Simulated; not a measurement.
`FC[S][SnH2][Cl]` + HCl → `FCCl` + `[SH][SnH2][Cl]`  (substitution at a C–S bond)

Isolated molecules relaxed with PBE0-D4/def2-TZVP; ΔE leaves out vibrations. CCSD(T)/CBS adds triple-zeta CCSD(T) − MP2 to the extrapolated MP2 energy (def2 sets, frozen cores). This one scheme is used for every species. def2 core potentials past Kr. For Sn outer-core shells are correlated without core-valence functions, which leaves a few kJ/mol of doubt a bond. Each species was taken in one conformer, which may not be the lowest.

```tsv
level	ΔE (kJ/mol)
SCS-MP2/def2-QZVPP	11.9
HF/CBS(def2)	-1.9
```

Task: What does CCSD(T)/CBS give? (Best estimate.)

Result: Computed: +14.2 kJ/mol. The listed levels differ from it by -2.3, -16.1 kJ/mol.

Largest T1 diagnostic among the species: 0.012.

In def2-TZVPP, CCSD(T) changes the Hartree–Fock value by +14.2 kJ/mol (the triples alone add +1.8 kJ/mol) and MP2 changes it by +16.3 kJ/mol. The D4 term adds +8.1 kJ/mol with B3LYP and +4.6 kJ/mol with PBE0; it sums over pairs of atoms, weighted by their polarisabilities, and B3LYP, whose exchange is more repulsive, gets the larger term.

B3LYP here is the variant with VWN-RPA as its local correlation; programs differ in this.

CCSD(T)/CBS has its own doubt, a few kJ/mol and more with outer-core shells, so smaller differences from it don't rank the levels.

Wall-clock times of runs on species here (2 to 9 atoms): PBE0-D4/def2-TZVPP single point (4 runs), 0.2 to 7 s each; CCSD(T)/def2-QZVPP single point (2 runs), 0.95 to 20 s each; CCSD(T)/def2-TZVPP single point (4 runs), 0.25 s to 8 min each; MP2/def2-QZVPP single point (2 runs), 10 to 37 s each. They ran on 2 to 4 threads of Arm Neoverse N1 or Arm Neoverse V2 (where recorded). Some hosts were shared with other jobs. The program was a development build.
